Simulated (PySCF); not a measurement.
Match each property card to its molecule.

Structures:
1. `FC1=CC=CN=C1`
2. `FC(=C(C#C)F)F`
3. `C[CH2][Ge]([CH2]C)([CH2]C)[CH2]C`
4. `C/N=C\c1ccncc1C`

Card P (geometry PBE0-D3(BJ)/def2-SVP):
* Rotational constants A, B, C: 2.154, 1.091, 0.790 GHz
* Static isotropic polarisability (B3LYP/def2-SVPD): 109.2 au
* Isotropic shieldings of nuclei other than C and H, by class (GIAO PBE0/pcSseg-1): -129 (1 N), -102 (1 N) ppm
* HOMO energy (B3LYP/def2-SVPD): -6.95 eV
* Strongest line among the 10 lowest singlet transitions (TDDFT B3LYP/def2-SVPD): S6 at 5.62 eV (220 nm, f = 0.109)
* Dipole moment (B3LYP/def2-SVPD): 0.75 D
* Lowest singlet excitation (TDDFT B3LYP/def2-SVPD): 4.08 eV (304 nm, f = 0.001)

Card Q (geometry GFN2-xTB):
- Rotational constants A, B, C: 5.913, 2.649, 1.829 GHz
- Static isotropic polarisability (PBE0/def2-SVPD): 61.3 au
- Lowest singlet excitation (TDDFT PBE0/def2-SVPD): 4.86 eV (255 nm, f = 0.004)
- Point group: Cs
- Isotropic shieldings of nuclei other than C and H, by class (GIAO PBE0/pcSseg-1): -101 (1 N), 302 (1 F) ppm

Card R (geometry PBE0-D3(BJ)/def2-SVP):
- Rotational constants A, B, C: 1.140, 1.125, 0.730 GHz
- 13C chemical shifts (computed TMS as zero) by class (GIAO B97-2/pcSseg-1): 10.7 (4 C), 3.9 (4 C) ppm
- HOMO energy (B97-2/pcSseg-1): -7.28 eV
- Dipole moment (B97-2/pcSseg-1): 0.01 D
- Isotropic shieldings of nuclei other than C and H, by class (GIAO B97-2/pcSseg-1): 1309 (1 Ge) ppm

Card S (geometry PBE0-D3(BJ)/def2-SVP):
* Rotational constants A, B, C: 4.293, 2.166, 1.440 GHz
* Point group: Cs
* Dipole moment (PBE0-D3(BJ)/def2-SVP): 1.37 D

Each SMILES stands for a single optimised conformer of the isolated species, non-relativistic unless stated; the electronic structure was computed with PySCF and density fitting. NMR classes are plain means over equivalent atoms (diastereotopic ones count apart unless rotation or inversion swaps them), as if these changed places fast.

**Question.** Which card belongs to which structure?

**Answer.** P = 4, Q = 1, R = 3, S = 2. What ties each card to its structure:
- 1 (card Q), C5H4FN, monoisotopic mass 97.0 u, 7 heavy atoms: an asymmetric top with C = 1.829 GHz, the highest such constant on the cards; polarisability 61.3 au for 50 electrons.
- 2 (card S), C4HF3, monoisotopic mass 106.0 u, 7 heavy atoms: an asymmetric top with C = 1.440 GHz; dipole 1.37 D.
- 3 (card R), C8H20Ge, monoisotopic mass 190.1 u, 9 heavy atoms: 8 C in 2 classes; the least shielded carbon (10.7 ppm) is a methyl carbon; a nearly oblate symmetric top with C = 0.730 GHz, the lowest such constant on the cards; a dipole under 0.05 D. NMR values of atoms bound to Ge lack the spin–orbit term that these neighbours bring.
- 4 (card P), C8H10N2, monoisotopic mass 134.1 u, 10 heavy atoms: an asymmetric top with C = 0.790 GHz; polarisability 109.2 au for 72 electrons; dipole 0.75 D.

Wall times: TDDFT PBE0/def2-SVPD (11 atoms), 22 s; PBE0/pcSseg-1 NMR shielding (2 runs, 11 to 20 atoms), 9.2 to 42 s each; B97-2/pcSseg-1 NMR shielding (29 atoms), 1.7 min; PBE0-D3(BJ)/def2-SVP geometry optimisation (3 runs, 8 to 29 atoms), 44 s to 4.9 min each; TDDFT B3LYP/def2-SVPD (20 atoms), 11 min. They ran on one thread (processor not recorded). The times give a sense of scale, and aren't a controlled comparison.
